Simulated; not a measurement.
All-electron atom: Lv I in [Rn] 5f14 6d10 7s2 7p4 (a chosen configuration; the ground configuration is not known). All-electron calculation, scalar-relativistic Kohn-Sham, LDA (Slater exchange, VWN5 correlation), spin-unpolarised, spherical densities, finite nucleus; Fermi nuclear charge, rms radius 6.12 fm (estimated from 0.836 A^(1/3) + 0.57 fm). Program: a radial shooting solver on a logarithmic mesh with Libxc functionals.

Normalised radial functions P(r) = r R(r), r in bohr:

| r | 6d | 7p |
|---|---|---|
| 0.0007001 | 0.0000 | 0.0014 |
| 0.0008216 | 0.0000 | 0.0018 |
| 0.0009642 | 0.0000 | 0.0022 |
| 0.001131 | 0.0001 | 0.0028 |
| 0.001328 | 0.0001 | 0.0036 |
| 0.001546 | 0.0001 | 0.0045 |
| 0.001814 | 0.0002 | 0.0057 |
| 0.002129 | 0.0003 | 0.0072 |
| 0.002498 | 0.0004 | 0.0090 |
| 0.002932 | 0.0006 | 0.0114 |
| 0.00344 | 0.0010 | 0.0142 |
| 0.004037 | 0.0014 | 0.0177 |
| 0.004738 | 0.0022 | 0.0219 |
| 0.00556 | 0.0032 | 0.0269 |
| 0.006524 | 0.0048 | 0.0329 |
| 0.007656 | 0.0071 | 0.0397 |
| 0.008985 | 0.0104 | 0.0473 |
| 0.01054 | 0.0152 | 0.0555 |
| 0.01237 | 0.0221 | 0.0637 |
| 0.01452 | 0.0316 | 0.0714 |
| 0.01704 | 0.0448 | 0.0773 |
| 0.01984 | 0.0614 | 0.0801 |
| 0.02328 | 0.0841 | 0.0783 |
| 0.02732 | 0.1125 | 0.0698 |
| 0.03206 | 0.1463 | 0.0532 |
| 0.03762 | 0.1839 | 0.0277 |
| 0.04415 | 0.2214 | -0.0057 |
| 0.05181 | 0.2523 | -0.0434 |
| 0.0608 | 0.2673 | -0.0789 |
| 0.07135 | 0.2552 | -0.1027 |
| 0.08372 | 0.2052 | -0.1050 |
| 0.09825 | 0.1120 | -0.0784 |
| 0.1153 | -0.0191 | -0.0232 |
| 0.1353 | -0.1671 | 0.0489 |
| 0.1588 | -0.2951 | 0.1147 |
| 0.1863 | -0.3569 | 0.1453 |
| 0.2187 | -0.3137 | 0.1187 |
| 0.2546 | -0.1649 | 0.0393 |
| 0.2987 | 0.0753 | -0.0754 |
| 0.3506 | 0.3275 | -0.1726 |
| 0.4114 | 0.4945 | -0.2001 |
| 0.4828 | 0.4957 | -0.1315 |
| 0.5665 | 0.3065 | 0.0145 |
| 0.6648 | -0.0285 | 0.1794 |
| 0.7802 | -0.4140 | 0.2912 |
| 0.9156 | -0.7442 | 0.2973 |
| 1.074 | -0.9426 | 0.1861 |
| 1.261 | -0.9836 | -0.0123 |
| 1.48 | -0.8908 | -0.2429 |
| 1.736 | -0.7165 | -0.4491 |
| 2.038 | -0.5170 | -0.5908 |
| 2.391 | -0.3358 | -0.6511 |
| 2.806 | -0.1958 | -0.6344 |
| 3.267 | -0.1054 | -0.5638 |
| 3.834 | -0.0485 | -0.4550 |
| 4.499 | -0.0193 | -0.3348 |
| 5.279 | -0.0065 | -0.2233 |
| 6.195 | -0.0018 | -0.1336 |
| 7.27 | -0.0004 | -0.0708 |
| 8.532 | -0.0001 | -0.0327 |
| 10.01 | 0.0000 | -0.0130 |

6d: eigenvalue -26.567 eV, 3 radial nodes at r = 0.113, 0.285, 0.657 bohr, <r> = 1.41 bohr, 90 % of the charge inside 2.06 bohr. 7p: eigenvalue -5.414 eV, 5 radial nodes at r = 0.0430, 0.122, 0.269, 0.559, 1.25 bohr, <r> = 3.03 bohr, 90 % of the charge inside 4.54 bohr.

The run behind this took 0.22 s of wall time on one thread (processor not recorded).
